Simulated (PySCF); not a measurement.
Lowest triplet excitation (TDA) (eV) of eight silicon and germanium compounds: TDA-PBE beside TDA-ωB97X, computed with PySCF for isolated molecules in the bases named; differences from unrounded values. The eight are the first of their class met in an unordered collection, after screening for sound electronic states; none was chosen by its value. Each molecule has one DFT geometry for both levels.

| molecule | basis | TDA-ωB97X | TDA-PBE | difference |
|---|---|---|---|---|
| CH9NSi4, SMILES [SiH3][Si@H]1[SiH2]C=N[SiH2]1 | def2-SVPD | 2.92 | 2.67 | -0.26 |
| C₂H₁₁FSi₃, SMILES F[SiH2][SiH2]CC[SiH3] | def2-SVPD | 5.71 | 5.14 | -0.58 |
| C3H10Si3, SMILES [SiH2]([SiH2]C#C[SiH3])C | def2-SVPD | 4.58 | 4.38 | -0.21 |
| C₂H₁₀OSi₃, SMILES O=C[Si@H]([SiH3])C[SiH3] | def2-SVPD | 2.62 | 2.39 | -0.24 |
| C3H6OSi, SMILES C1(=O)[SiH2]CC1 | def2-SVPD | 2.65 | 2.43 | -0.22 |
| C2H11NSi3, SMILES [SiH3][C@@H]1[SiH2]CN1[SiH3] | def2-SVPD | 5.46 | 4.05 | -1.41 |
| C3H9NSi2, SMILES CC1=NC[SiH2][SiH2]1 | def2-SVPD | 3.61 | 3.22 | -0.38 |
| F6Si2, SMILES F[Si](F)([Si](F)(F)F)F | def2-SVPD | 7.31 | 6.64 | -0.68 |

TDA-PBE lies below TDA-ωB97X in 8 and above it in 0 of the eight; the mean signed difference is -0.50 and the largest -1.41 eV.
